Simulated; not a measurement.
Consider the isomerisation: `C[SiH2][SiH](Cl)Cl` → `[SiH3]C([SiH3])(Cl)Cl`.

Computed with an electronic-structure code on PBE0-D4/def2-TZVP structures; ΔE is electronic, products minus reactants. CBS: MP2 limit from def2 TZ/QZ plus the TZ coupled-cluster correction, frozen cores. DFT in def2-TZVPP. B3LYP here is the variant with VWN-RPA as its local correlation; programs differ in this. One conformer a species, not always the lowest.

| level | ΔE (kJ/mol) | difference from CCSD(T)/CBS |
| --- | --- | --- |
| PBE-D4 | 344.1 | 0.3 |
| r2SCAN-D4 | 355.5 | 11.7 |
| PBE0-D4 | 355.3 | 11.5 |
| B3LYP-D4 | 344.0 | 0.2 |
| ωB97X-V | 345.5 | 1.7 |
| ωB97M-V | 344.1 | 0.3 |
| PBE | 348.4 | 4.6 |
| r2SCAN | 356.1 | 12.3 |
| PBE0 | 358.6 | 14.8 |
| MP2/def2-TZVPP | 342.6 | -1.2 |
| CCSD/def2-TZVPP | 345.9 | 2.1 |
| MP2/def2-QZVPP | 344.9 | 1.1 |
| SCS-MP2/def2-QZVPP | 340.0 | -3.8 |
| HF/CBS(def2) | 364.9 | 21.1 |
| MP2/CBS(def2) | 346.8 | 3.0 |
| CCSD/CBS(def2) | 350.1 | 6.3 |
| CCSD(T)/CBS | 343.8 | 0 |

Largest T1 diagnostic among the species: 0.011.

From PBE to PBE0 (25 % exact exchange), in def2-TZVPP and without D4, ΔE moves by +10.2 kJ/mol. In def2-TZVPP, CCSD(T) changes the Hartree–Fock value by −25.5 kJ/mol (the triples alone add −6.3 kJ/mol) and MP2 changes it by −22.6 kJ/mol. The D4 term adds −7.3 kJ/mol with B3LYP and −3.3 kJ/mol with PBE0; it sums over pairs of atoms, weighted by their polarisabilities, and B3LYP, whose exchange is more repulsive, gets the larger term.

CCSD(T)/CBS has its own doubt, a few kJ/mol and more with outer-core shells, so smaller differences from it don't rank the levels.

Wall-clock times of runs on species here (11 atoms): PBE-D4/def2-TZVPP single point (2 runs), 1.9 to 3.4 s each; B97M-V/def2-TZVPP single point, 5.5 s; MP2/def2-QZVPP single point (2 runs), 17 to 32 s each; CCSD(T)/def2-TZVPP single point (2 runs), 51 s to 4 min each. They ran on 4 threads of Arm Neoverse V1 (where recorded). Some hosts were shared with other jobs. The program was a development build.
